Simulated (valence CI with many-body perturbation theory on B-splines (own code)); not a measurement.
## Missing levels of Am⁶⁺

Calculated by configuration interaction combined with many-body perturbation theory (CI+MBPT): three valence electrons over a frozen Dirac-Fock core [Rn], a basis of 8 s, 8 p, 9 d, 9 f, 6 g, 3 h, 2 i functions for each j, with the one-electron correlation potential Σ1, the two-electron term Σ2, the three-electron term Σ3, Breit, model QED; the open f shell's mean field enters the energy denominators; selected CI, second order for the rest, scaled by the run's own slope (own B-spline code, finite nucleus).

With an open or low-lying f shell, different configurations can be misplaced against each other by up to about 5,000 cm⁻¹. No measured levels were compared; by estimate terms of the open shell hold to a few per cent of their energy, and close levels can change places. Core correlation moves these levels by up to 6100 cm⁻¹, and in measured spectra 5 to 20 % of such shifts remained as error; rates that hang on mixing are uncertain with them. Only levels of the ground parity were solved; by the run's estimate the other parity begins above the list, which can be wrong where configurations are misplaced.

```
                     Level  E (cm⁻¹)
           (5f5/2^3) J=9/2       0.0
(5f5/2^2 5f7/2) J=11/2 [a]         ?
           (5f5/2^3) J=3/2     10710
(5f5/2 5f7/2^2) J=13/2 [a]     16051
           (5f5/2^3) J=5/2     16398
     (5f5/2^2 5f7/2) J=9/2         ?
 (5f5/2^2 5f7/2) J=5/2 [a]         ?
 (5f5/2^2 5f7/2) J=3/2 [a]     19567
 (5f5/2^2 5f7/2) J=7/2 [a]         ?
    (5f5/2 5f7/2^2) J=15/2         ?
 (5f5/2^2 5f7/2) J=7/2 [b]         ?
 (5f5/2 5f7/2^2) J=9/2 [a]     26618
(5f5/2 5f7/2^2) J=11/2 [a]     27646
 (5f5/2^2 5f7/2) J=3/2 [b]     27759
(5f5/2 5f7/2^2) J=13/2 [b]     27932
     (5f5/2^2 5f7/2) J=1/2     28629
 (5f5/2^2 5f7/2) J=5/2 [b]     29907
 (5f5/2 5f7/2^2) J=9/2 [b]     30442
 (5f5/2 5f7/2^2) J=7/2 [a]     30609
    (5f5/2^2 5f7/2) J=15/2     32451
```

Levels are named by their leading jj configuration (3d3/2^4 stands for four electrons in 3d with j = 3/2), which in mixed levels can hold well under half, so a name can repeat and another be missing. Letters in brackets count levels of one name in rising energy.

Q: The levels stand in rising order. What does the calculation give for the missing energies?

A: (5f5/2^2 5f7/2) J=11/2 [a] 8920; (5f5/2^2 5f7/2) J=9/2 16541; (5f5/2^2 5f7/2) J=5/2 [a] 19011; (5f5/2^2 5f7/2) J=7/2 [a] 19911; (5f5/2 5f7/2^2) J=15/2 21865; (5f5/2^2 5f7/2) J=7/2 [b] 23157.

Run time: the run behind this needed 2 min (wall time) on one thread of Intel Xeon at 2.3 GHz. The host was shared, so the time is rough.
